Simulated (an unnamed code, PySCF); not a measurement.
C2H8GeO (SMILES [CH3][GeH]([CH3])[OH]), singlet, at a GFN2-xTB geometry. Base run: CASSCF(6,5)/STO-3G run with PySCF.

PySCF was given this input:
```python
from pyscf import gto, scf, mcscf
import numpy

mol = gto.Mole()
mol.atom = '''
    Ge    0.017702   -0.137707    0.242659
    C     1.591330   -0.491016   -0.912309
    C    -1.702536   -0.499218   -0.676675
    O     0.050560    1.539999    0.760373
    H     0.115457   -0.814061    1.585601
    H     1.497093    0.042537   -1.855656
    H     2.503707   -0.161032   -0.423920
    H     1.684516   -1.549083   -1.131742
    H    -2.537726   -0.173587   -0.063270
    H    -1.746184    0.034460   -1.623641
    H    -1.820763   -1.557813   -0.880984
    H     0.000187    2.206621    0.079434
'''
mol.basis = 'sto-3g'
mol.charge = 0
mol.spin = 0
mol.verbose = 4
mol.build()

mf = scf.RHF(mol)
mf.kernel()
mc = mcscf.CASSCF(mf, 5, 6)
mc.fix_spin_(ss=0.0)
mc.kernel()
occ = numpy.linalg.eigvalsh(mc.fcisolver.make_rdm1(mc.ci, mc.ncas, mc.nelecas))[::-1]
ss = mc.fcisolver.spin_square(mc.ci, mc.ncas, mc.nelecas)[0]
print('natural occupations', occ.round(4), ' <S^2>', round(ss, 4))
```

Programs used: unnamed code, PySCF; a row that names a program was run with it.

Each row names what was changed in the base input (with any setting that the change needs).

| change | ΔE vs base (mEh) | natural occupations | <S^2> of the state | outcome |
|---|---|---|---|---|
| base | 0.000 | 2.00 1.98 1.98 0.02 0.02 | 0.00 | converged |
| orbitals = fixed (CASCI); correction = SC-NEVPT2 | -154.3 | 2.00 2.00 1.99 0.01 0.00 | 0.00 | converged |
| fix_spin_ = off | 0.000 | 2.00 1.98 1.98 0.02 0.02 | 0.00 | converged |
| active space = 10 electrons, 8 orbitals | -17.890 | 2.00 2.00 1.98 1.97 1.97 0.03 0.02 0.02 | 0.00 | converged |
| state_average = 2 states | 15.031 | - | - | converged |
| active space = 6 electrons, 6 orbitals | -11.382 | 1.98 1.98 1.97 0.03 0.02 0.02 | 0.00 | converged |
| correction = SC-NEVPT2 | -156.3 | 2.00 1.98 1.98 0.02 0.02 | 0.00 | converged |
| conv_tol = 1e-5 | 0.002 | 2.00 1.98 1.98 0.02 0.02 | 0.00 | converged |
| code = unnamed; correction = SC-NEVPT2, all electrons | -158.3 | - | - | converged |
| code = unnamed | -14.333 | - | - | converged |
| active space = 6 electrons, 7 orbitals | - | - | - | not converged |

Active orbitals are taken around the Fermi level unless the row says otherwise; CASSCF can end in different local minima, and two programs can end on different orbitals. State-averaged rows give the lowest state.
